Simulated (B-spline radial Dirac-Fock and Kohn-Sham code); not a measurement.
# How the levels of protactinium move as electrons are removed

Level of theory: ΔSCF Dirac-Fock with Breit, self-energy and vacuum polarisation, finite nucleus, configuration average; an atomic code on a B-spline grid. Each ion is free and in its tabulated ground configuration. No correlation.

Reference: Pa⁹⁺, [Xe] 4f14 5d10 6s2 6p2, with L1 21247.5 eV, L2 20446.4 eV, M1 5505.5 eV, N1 1524.0 eV, N6 499.5 eV, Kα1 (K-L3) 95863.4 eV, Kβ1 (K-M3) 108413.3 eV, Lℓ (L3-M1) 11358.3 eV. Shifts from it, in eV (a dash: the subshell is empty, belongs to an open shell averaged over j, or its hole state is left out as unreliable):

| ion | configuration | L1 | L2 | M1 | N1 | N6 | Kα1 | Kβ1 | Lℓ |
| --- | --- | --- | --- | --- | --- | --- | --- | --- | --- |
| Pa¹⁰⁺ | [Xe] 4f14 5d10 6s2 6p1 | +18.7 | +18.8 | +18.5 | +18.2 | +18.2 | +0.40 | +0.68 | +0.25 |
| Pa¹¹⁺ | [Xe] 4f14 5d10 6s2 | +38.0 | +38.1 | +37.5 | +36.9 | +36.9 | +0.85 | +1.44 | +0.52 |
| Pa¹²⁺ | [Xe] 4f14 5d10 6s1 | +59.4 | +59.7 | +58.5 | +57.5 | +57.8 | +1.19 | +2.07 | +0.98 |
| Pa¹³⁺ | [Xe] 4f14 5d10 | +81.4 | +81.8 | +80.2 | +78.9 | +79.2 | +1.82 | +3.02 | +1.34 |
| Pa¹⁴⁺ | [Xe] 4f14 5d9 | +113.2 | +113.7 | +111.3 | +109.0 | +109.1 | +1.79 | +3.80 | +2.09 |
| Pa¹⁵⁺ | [Xe] 4f14 5d8 | +145.9 | +146.4 | +143.2 | +139.8 | +139.6 | +1.78 | +4.67 | +2.91 |

Over this range L1 (2s) moves by +145.9 eV and Kα1 by +1.8 eV: a line is a difference of two levels that shift in the same direction.

Values without a named source are computed, but for edge energies of neutral atoms, which are taken from tables.
